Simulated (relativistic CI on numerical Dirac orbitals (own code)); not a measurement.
# Radial parameters of U38+

Computed by Dirac-Coulomb-Breit CI, orbitals from a KLI potential per configuration, QED by a radiative potential, unscaled Slater integrals (own radial code, finite nucleus).

Slater integrals F^k, G^k are unscaled and averaged over j, outside the closed core [Ar] 3d10 4p6 4d10; ζ comes from projecting the Hamiltonian with its Breit term on Σ l·s of the shell.

- 4s2.4f8: F^2(4f,4f) = 331160, F^4(4f,4f) = 216190, F^6(4f,4f) = 158200, ζ(4f) = 29743 cm⁻¹; <r>(4f) = 0.3178, <r^2>(4f) = 0.1155 (bohr units).
- 4s2.4f7.5s: F^2(4f,4f) = 333670, F^4(4f,4f) = 217930, F^6(4f,4f) = 159510, ζ(4f) = 30254, G^3(4f,5s) = 44892 cm⁻¹; <r>(4f) = 0.3158, <r^2>(4f) = 0.114, <r>(5s) = 0.5686, <r^2>(5s) = 0.3608 (bohr units).
- 4s2.4f6.5s2: F^2(4f,4f) = 336330, F^4(4f,4f) = 219780, F^6(4f,4f) = 160900, ζ(4f) = 30769 cm⁻¹; <r>(4f) = 0.3137, <r^2>(4f) = 0.1124 (bohr units).

Averages of the first 6 configurations, taken without configuration mixing, which lowers the lowest level and can move excited configurations by several eV; other configurations of the list can lie among them:

```
Configuration  Parity  States  Average energy above the lowest level (eV)
      4s2.4f8    even    3003                                        45.8
   4s2.4f7.5s     odd    6864                                       324.0
  4s2.4f6.5s2    even    3003                                       616.4
       4s.4f9     odd    4004                                      1112.6
         4f10    even    1001                                      2182.9
       4f9.5s     odd    4004                                      2462.6
```

Timing: the run behind this needed 1 s on one thread (processor not recorded).
